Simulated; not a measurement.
The numbers below are computed, except where a source is named.
Kinetic energies: the exact non-interacting value of the Kohn-Sham orbitals and orbital-free approximations, as 100 (|E| - |E exact|)/|E exact|, negative where the magnitude is too small. Species: Og [Rn] 5f14 6d10 7s2 7p6; P [Ne] 3s2 3p3; Rf4+ [Rn] 5f14; Be [He] 2s2; Cs [Xe] 6s1. Code: a radial shooting solver on a logarithmic mesh with Libxc functionals. Model: non-relativistic Kohn-Sham, PBE, spin-polarised, spherical densities, point nucleus. Every spin shell is full or empty, so the densities are truly spherical. Functionals are evaluated on that one density, not self-consistently.

functional	Og	P	Rf4+	Be	Cs
exact (hartree)	46322.7	340.654	34333.0	14.5583	7553.42
Thomas-Fermi	-4.08	-7.37	-4.23	-10.21	-5.17
von Weizsacker	-68.94	-38.08	-67.60	-6.46	-59.72
TF + vW/9	-0.63	-0.49	-0.63	+0.18	-0.69
TF + vW/5	+2.13	+5.02	+2.25	+8.49	+2.89
LC94	+0.03	+0.19	+0.04	+0.14	+0.05
APBEK	+0.04	+0.33	+0.06	+0.14	+0.09
Thakkar	-0.89	0.00	-0.84	+0.38	-0.63
Pearson	-0.74	-1.59	-0.75	-4.16	-0.91
PG1	+10.68	+25.48	+11.22	+46.94	+14.48
DePristo-Kress	-0.21	+0.08	-0.19	-1.34	-0.13
Ernzerhof	-0.46	+0.16	-0.45	+2.29	-0.43

Timing: 5 timed runs behind this needed 0.12 to 0.55 s of wall time each (median 0.37 s), on one thread (processor not recorded).
